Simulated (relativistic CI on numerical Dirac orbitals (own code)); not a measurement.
# Sensitivity of the levels of Th¹⁸⁺ to α and to the nuclear radius

Calculated at this level of theory: Dirac-Coulomb-Breit CI, KLI orbitals optimised for each configuration, derivatives by finite differences, unscaled Slater integrals, QED left out (own radial code, finite nucleus).

Configurations in the expansion (outside the closed core [Kr] 4d10 4f14): 5s²5p⁶5d⁴, 5s²5p⁶5d³5f, 5s²5p⁵5d⁵, 5s²5p⁶5d³6s, 5s5p⁶5d⁵, 5s²5p⁶5d²6s², 5s²5p⁶5d³6d, 5p⁶5d⁶. Levels of other configurations are missing.

With x = (α/α₀)² − 1 an excitation energy changes as ω = ω₀ + qx; K = 2q/ω₀ is the relative enhancement. Terms are leading LS components, so labels can repeat. The field-shift factor is F = δν/δ⟨r²⟩ for the transition from the lowest level.

Lowest level 5s²5p⁶5d⁴ ³P0.

```tsv
Level	ω₀ (cm⁻¹)	q (cm⁻¹)	K	F (GHz/fm²)
5s²5p⁶5d⁴ ⁵D1	51253.1	66370	2.59	6.92
5s²5p⁶5d⁴ ⁵D2	73527.7	77520	2.11	8.07
5s²5p⁶5d⁴ ³F4	75223.2	66330	1.76	7.22
5s²5p⁶5d⁴ ⁵D3	81108.9	74670	1.84	7.68
5s²5p⁶5d⁴ ⁵D0	119494.0	129800	2.17	12.6
5s²5p⁶5d⁴ ⁵D2	125182.5	120200	1.92	13.4
5s²5p⁶5d⁴ ⁵D4	125691.2	132500	2.11	14.2
5s²5p⁶5d⁴ ⁵D3	128619.0	129000	2.01	13.3
5s²5p⁶5d⁴ ³H5	138081.1	130100	1.88	14.5
5s²5p⁶5d⁴ ³P1	141959.2	133700	1.88	14.3
5s²5p⁶5d⁴ ³H6	144792.3	130800	1.81	15.1
5s²5p⁶5d⁴ ³F3	151714.4	128300	1.69	13.1
5s²5p⁶5d⁴ ³G4	151807.2	132700	1.75	13.5
```

At this charge energies of transitions that change n are usually good to better than 1 %, and those within a shell (Δn = 0) to a few per cent. Terms inside the open d or f shell come out 10 to 20 % too wide with unscaled integrals.
